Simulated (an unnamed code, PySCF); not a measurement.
Three-fold rotor about C1–Si2 in CH6Si (SMILES C[SiH3]); single points on GFN2-xTB geometries with the dihedral held.
Staggered geometry (60°) (charge 0, multiplicity 1):
```xyz
8

C     -0.98035    -0.07817     0.00687
Si     0.90894     0.07186    -0.02001
H     -1.41317     0.52615     0.79949
H     -1.29253    -1.10602     0.17032
H     -1.41596     0.25164    -0.93235
H      1.45486    -0.38173     1.26137
H      1.28655     1.46958    -0.24218
H      1.45122    -0.75575    -1.10009
```

Frozen-core correlation. CBS: X⁻³ extrapolation of the correlation energy, Hartree–Fock from the larger set. MP2 and its Hartree–Fock in cc-pV(Q+d)Z are density fitted. Rows in 6-31G* carry no dispersion term and start afresh at each structure (6-31G* with six Cartesian d functions).

Programs: unnamed code (Gaussian basis) for Hartree–Fock, density functionals and correlated methods; PySCF for 6-31G* rows.

Energies above the staggered point (kcal/mol):

| dihedral (°) | PBE/def2-TZVPP | B3LYP/6-31G* | MP2/CBS(cc-pV(T+d)Z, cc-pV(Q+d)Z) + ΔCCSD(T)/cc-pV(T+d)Z |
|---|---|---|---|
| 0 | 1.360 | 1.380 | 1.448 |
| 15 | 1.149 | 1.166 | 1.224 |
| 30 | 0.657 | 0.667 | 0.701 |
| 45 | 0.188 | 0.191 | 0.201 |
| 60 | 0.000 | 0.000 | 0.000 |
| 75 | 0.188 | 0.191 | 0.201 |
| 90 | 0.656 | 0.667 | 0.700 |
| 105 | 1.149 | 1.166 | 1.223 |
| 120 | 1.361 | 1.380 | 1.449 |

Moments of inertia of the two ends about the bond: 3.099 and 5.762 u Å².

Question: Fit V = V₃/2 (1 − cos 3φ) + V₆/2 (1 − cos 6φ), φ counted from the staggered point, and estimate the harmonic torsional frequency.

Answer: 
V₃ is the energy at φ = 60°; at φ = 30° (mean of both sides) V = 0.5 V₃ + 1 V₆. The reduced moment I₁I₂/(I₁ + I₂) = 2.015 u Å² gives F = 16.8576/I = 8.365 cm⁻¹ (a rough rule where the frame isn't a symmetric top). Near the minimum V = kφ²/2 with k = (9V₃ + 36V₆)/2, and ω = √(2Fk), with 1 kcal/mol = 349.755 cm⁻¹.
- PBE/def2-TZVPP: V₃ = 1.36, V₆ = -0.024 kcal/mol, k = 1991 cm⁻¹/rad², ω = 183 cm⁻¹
- B3LYP/6-31G*: V₃ = 1.38, V₆ = -0.023 kcal/mol, k = 2027 cm⁻¹/rad², ω = 184 cm⁻¹
- MP2/CBS(cc-pV(T+d)Z, cc-pV(Q+d)Z) + ΔCCSD(T)/cc-pV(T+d)Z: V₃ = 1.45, V₆ = -0.023 kcal/mol, k = 2131 cm⁻¹/rad², ω = 189 cm⁻¹

Measured: V3 of the three-fold top 603.388 ± 0.0037 cm⁻¹ = 1.73 kcal/mol [Ozier and Moazzen-Ahmadi, CRC Handbook].

The unnamed code is a quantum-chemistry and plane-wave program.
